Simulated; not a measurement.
Spin polarisation of the 5f13 shell in neutral mendelevium. Start: [Rn] 5f(up 6.5, down 6.5) 7s2; electrons of 5f are moved from spin down to spin up, other shells keep equal spins. Method: scalar-relativistic Kohn-Sham, BLYP, spin-polarised, spherical densities, finite nucleus; Fermi nuclear charge, rms radius of each element as measured or else 0.836 A^(1/3) + 0.57 fm; computed with a radial shooting solver on a logarithmic mesh with Libxc functionals. Estimate the energy gained and the exchange splitting at a moment of 1 Bohr magnetons.

Answer. At moment 1 the spin-polarisation energy is -0.142 eV and the 5f exchange splitting 0.567 eV, that is 0.567 eV per Bohr magneton; E = -I m^2/4 would give I = 0.567 eV.

Run times: of two timed runs behind this, the shorter needed 0.49 s of wall time and the longer 0.51 s, on one thread (processor not recorded).
